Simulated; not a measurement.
Ba I, configuration [Xe] 6s2.

Calculated with a radial shooting solver on a logarithmic mesh with Libxc functionals: scalar-relativistic Kohn-Sham, PBEsol, spin-polarised, spherical densities, point nucleus.

Energy parts (Ry):
total: -16264.7239
kinetic: 17169.5000
electron-nucleus: -39362.8582
Hartree: 6317.1101
exchange-correlation: -388.4759

Orbitals (lengths in bohr, moments of r in powers of bohr; r(max) is where P^2 peaks):
| orbital | occ. | eigenvalue (Ry) | r(max) | <r^2> |
|---|---|---|---|---|
| 1s | 2 | -2737.295 | 0.01643 | 0.0008889 |
| 2s | 2 | -432.6794 | 0.09291 | 0.01422 |
| 2p | 6 | -388.0416 | 0.07464 | 0.01130 |
| 3s | 2 | -91.31648 | 0.2665 | 0.09750 |
| 3p | 6 | -77.00833 | 0.2607 | 0.09754 |
| 3d | 10 | -56.21582 | 0.2151 | 0.08393 |
| 4s | 2 | -17.90314 | 0.6250 | 0.5127 |
| 4p | 6 | -13.28692 | 0.6537 | 0.5827 |
| 4d | 10 | -6.58614 | 0.6954 | 0.7451 |
| 5s | 2 | -2.47716 | 1.470 | 3.015 |
| 5p | 6 | -1.37747 | 1.671 | 4.188 |
| 5d | 0 | -0.14909 | 2.484 | 15.42 |
| 6s | 2 | -0.23864 | 4.133 | 25.65 |
| 6p | 0 | -0.09036 | 5.378 | 46.39 |

The highest occupied level is 6s at -3.247 eV. Summed over all electrons, <r^2> = 96.15 bohr^2, which gives a Langevin (diamagnetic) susceptibility term of -76.1 x 10^-6 cm^3/mol. The density falls to 0.001 e/bohr^3 at r = 5.52 bohr.

The run behind this needed 0.4 s of wall time on one thread (processor not recorded).
